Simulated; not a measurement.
Results at the PBE0-D4/def2-TZVP geometry: LUMO energy (PBE/def2-TZVPP) -0.17 eV; zero-point energy (PBE0-D4/def2-TZVP) 164.6 kJ/mol; HOMO energy (PBE/def2-TZVPP) -7.43 eV.

Each molecule was computed in one conformer, which needn't be the lowest.

Task: Which molecule gave them?
A. `FCO[SiH3]`
B. `F[Si](F)(F)[SiH2]Cl`
C. `C[SiH](O)F`
D. `O=C=N[Si](F)(Cl)Cl`

Result: C. The others give `F[Si](F)(F)[SiH2]Cl`: -1.99, 75.5, -7.65; `FCO[SiH3]`: -0.68, 159.1, -7.27; `O=C=N[Si](F)(Cl)Cl`: -1.35, 55.9, -7.99.

Wall-clock times of runs on species here: PBE0-D4/def2-TZVP vibrational analysis (4 runs), 1.8 to 2.6 min each. They ran on 2 to 4 threads of Arm Neoverse V1 (where recorded). Some shared hosts; development build.
